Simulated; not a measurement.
A geometry optimisation was started from the structure below. C2H10OSi2 (intended: SMILES OCC([SiH3])[SiH3]), all coordinates scaled by 0.85.

```xyz
15

O      1.2763    -0.9194     1.2354
C      0.3057    -0.2440     1.0915
C     -0.1505    -0.3718    -0.1207
Si     0.8879     0.1872    -1.1960
Si    -1.5253     0.4169    -0.2863
H      1.5365    -0.7899     2.0273
H      0.5155     0.6627     1.2665
H     -0.3571    -0.5234     1.7067
H     -0.3109    -1.2842    -0.3022
H      1.1036     1.3991    -0.9785
H      0.4157     0.0470    -2.3448
H      1.9610    -0.4478    -1.1116
H     -2.3624    -0.0315     0.5262
H     -1.3396     1.6328    -0.0636
H     -1.9564     0.2663    -1.4499
```
Charge 0, spin multiplicity 1.

Task: Where does a relaxation with PBE/def2-TZVP, restricted take it?

Result: After 15 energy evaluations the energy has fallen by 292.0 kcal/mol and the intended bonds are there. Against the start: No longer counted as bonds: Si4–Si5 (2.59 → 3.12 Å). The end point (C1): minimum.

Final geometry:
```xyz
15

O      1.6009    -0.9087     1.3991
C      0.2972    -0.3110     1.3246
C     -0.1973    -0.4353    -0.1135
Si     1.1157     0.1916    -1.3395
Si    -1.8398     0.4612    -0.3884
H      1.9731    -0.7205     2.2775
H      0.3459     0.7570     1.6144
H     -0.3994    -0.8163     2.0208
H     -0.3765    -1.5013    -0.3437
H      1.7053     1.4642    -0.8178
H      0.4531     0.4919    -2.6510
H      2.1999    -0.8017    -1.5951
H     -2.8104     0.1422     0.7093
H     -1.6317     1.9442    -0.4037
H     -2.4360     0.0425    -1.6929
```

Bonds are judged by distance (1.2 times the sum of covalent radii, 1.32 for bridging hydrogen, 1.5 where pieces are held stiffly; atoms across a flat four-ring of two O, N, S or halogen bridges, and doubly bridged s-block atoms, are not joined).
